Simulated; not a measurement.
Input:

Input:
```yaml
crystal:
  periodic: [false, false, false]
  atoms:
    - {symbol: C, position_ang: [1.21632433, -0.06610190, -0.33003638]}
    - {symbol: C, position_ang: [-0.01604231, -0.01371774, 0.04003491]}
    - {symbol: O, position_ang: [-1.16868300, 0.10870740, 0.20657606]}
    - {symbol: H, position_ang: [2.14777190, -0.39074138, 0.08740038]}
basis:
  gaussian:
    orbitals: def2-SVP
hamiltonian:
  xc: {name: PBE0}
magnetization: {spin_polarized: true, initial_magnetization: 1}
```

Problem. Which total energy does the run end on?

Solution. -151.63676 Eh (PBE0/def2-SVP). The basis has 47 functions.
